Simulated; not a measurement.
C$_{3}$H$_{8}$SSi (`CC(C)[Si]S`). The species carries charge 0 and has multiplicity 1.

Z-matrix (Å, degrees):
```
C
C 1 1.531
H 1 1.095 2 110.5
H 1 1.092 2 112.3 3 120.6
H 1 1.096 2 111.6 3 -118.6
C 2 1.525 1 111.0 3 53.3
Si 2 1.919 1 106.5 3 173.6
H 2 1.096 1 109.0 3 -67.3
H 6 1.093 2 112.1 1 -178.2
H 6 1.095 2 111.0 1 -57.9
H 6 1.095 2 111.2 1 61.6
S 7 2.135 2 100.8 1 85.2
H 12 1.348 7 100.8 2 3.0
```

Q: What are the harmonic wavenumbers in cm⁻¹ at PBE0-D4/def2-TZVP (finite differences of forces, unscaled)? (Best estimate.)

A: the program gave: 53, 155, 168, 210, 243, 283, 383, 416, 506, 606, 705, 888, 919, 969, 988, 1089, 1177, 1228, 1321, 1390, 1410, 1473, 1483, 1493, 1495, 2658, 3023, 3028, 3042, 3083, 3094, 3110, 3117.

Q: Is this a minimum?

A: Yes, all 33 modes are real.

Q: Give the ideal-gas thermochemistry at 298.15 K and 1 bar (rigid rotor, harmonic oscillator; point group C1, symmetry number 1).

A: Zero-point energy 270.4 kJ/mol; H(298) − E = 293.3 kJ/mol; entropy 362.0 J/(mol·K), of which translation 166.8, rotation 115.0, vibration 80.2; G(298) − E = 185.4 kJ/mol. Modes under 100 cm⁻¹ are hindered rotations or soft bends, so the harmonic entropy is rough.

Wall times of runs on this molecule (13 atoms): PBE0-D4/def2-TZVP relaxation, 44 s; PBE0-D4/def2-TZVP vibrational analysis, 3.8 min. They ran on 4 threads (processor not recorded). The program was a development build.
